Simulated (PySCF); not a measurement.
From one molecule to another.

First species: C₃H₁₁PSi₂.
Atom-mapped SMILES: `[CH2:1]=[C:2]([CH3:3])[SiH2:4][SiH2:5][PH2:6]` (hydrogens: H7, H8 on C1; H9, H10, H11 on C3; H12, H13 on Si4; H14, H15 on Si5; H16, H17 on P6)

Structure used (GFN2-xTB), in Å, numbered top down from 1:
```xyz
17
C3H11PSi2 angstrom
C     -2.010    1.435    0.075
C     -1.344    0.288    0.042
C     -1.333   -0.641    1.216
Si    -0.330   -0.259   -1.459
Si     1.917   -0.552   -0.925
P      2.317   -0.260    1.266
H     -2.019    2.112   -0.763
H     -2.579    1.747    0.939
H     -0.317   -0.733    1.610
H     -1.659   -1.636    0.917
H     -1.980   -0.283    2.015
H     -0.520    0.735   -2.523
H     -0.910   -1.518   -1.951
H      2.803    0.327   -1.704
H      2.414   -1.912   -1.173
H      3.640    0.103    1.115
H      1.901    1.059    1.291
```

Second species: C₅H₁₄FNSi.
Z-matrix (Å and degrees, GFN2-xTB geometry), rows numbered from 1:
```
C 
N   1  1.4482
C   2  1.4619  1  117.81
C   3  1.5393  2  113.26  1    56.54
C   3  1.5315  2  106.36  1   176.06
C   3  1.5344  2  108.95  1   -65.97
Si  6  1.8997  3  114.21  2   -47.91
F   7  1.6186  6  107.07  3   -93.03
H   1  1.0993  2  114.41  3   -63.63
H   1  1.0883  2  109.53  3    58.60
H   1  1.0897  2  107.93  3   175.98
H   2  1.0154  1  109.07  3   124.72
H   4  1.0879  3  111.07  2   -65.71
H   4  1.0893  3  110.44  2    54.82
H   4  1.0873  3  110.11  2   174.46
H   5  1.0864  3  109.93  2    54.04
H   5  1.0867  3  110.57  2   174.08
H   5  1.0888  3  110.66  2   -65.82
H   6  1.0908  3  109.02  2    74.95
H   6  1.0916  3  108.28  2  -170.14
H   7  1.4499  6  116.60  3    23.44
H   7  1.4611  6  110.33  3   154.99
```

Levels: PBE0/pcSseg-1 for dipole moment, HOMO energy, LUMO energy and HOMO–LUMO gap; GFN2-xTB for rotational constant A and rotational constant C. Geometries: GFN2-xTB. All species are isolated and taken at one optimised geometry, non-relativistic unless stated; the electronic structure was computed with PySCF and density fitting.

The conformers computed, where there is a choice (atom-mapped SMILES and torsion angles):
- `[CH2:1]=[C:2]([CH3:3])[SiH2:4][SiH2:5][PH2:6]`: C1–C2–Si4–Si5 120°, C2–Si4–Si5–P6 4°, H–P6–Si5–Si4 -154°, H–P6–Si5–Si4 -61°
- `[CH3:1][NH:2][C:3]([CH3:4])([CH3:5])[CH2:6][SiH2:7][F:8]`: C1–N2–C3–C4 57°, N2–C3–C6–Si7 -48°, C3–C6–Si7–F8 -93°

```tsv
property	column X	column Y
dipole moment	3.04 D	0.79 D
HOMO energy	-6.48 eV	-7.39 eV
LUMO energy	0.58 eV	-0.54 eV
HOMO–LUMO gap	7.06 eV	6.85 eV
rotational constant A	2.404 GHz	2.336 GHz
rotational constant C	0.930 GHz	0.873 GHz
```

Task: Which column belongs to which species?

Result: Column X is the second species and column Y the first. The first has 17 atoms and 72 electrons, the second 22 and 74.

Task: How does each property change from the first species to the second?

Result: dipole moment +2.25 D; HOMO energy +0.91 eV; LUMO energy +1.12 eV; HOMO–LUMO gap +0.21 eV; rotational constant A +0.068 GHz; rotational constant C +0.057 GHz.

On the first: In atomic units the dipole is 0.31 e·bohr (1 au = 2.5417 D). A dipole of 0.79 D is allowed in C1, and pure rotational transitions are dipole-allowed.

On the second: A dipole of 3.04 D is allowed in C1, and pure rotational transitions are dipole-allowed. In atomic units the dipole is 1.19 e·bohr (1 au = 2.5417 D).

Cost: of two timed runs behind this (PBE0/pcSseg-1 NMR shielding; inputs of 17 to 22 atoms), the shorter took 47 s of wall time and the longer 57 s, on one thread of Arm Neoverse N1 or Arm Neoverse V1. The hosts were shared with other jobs.
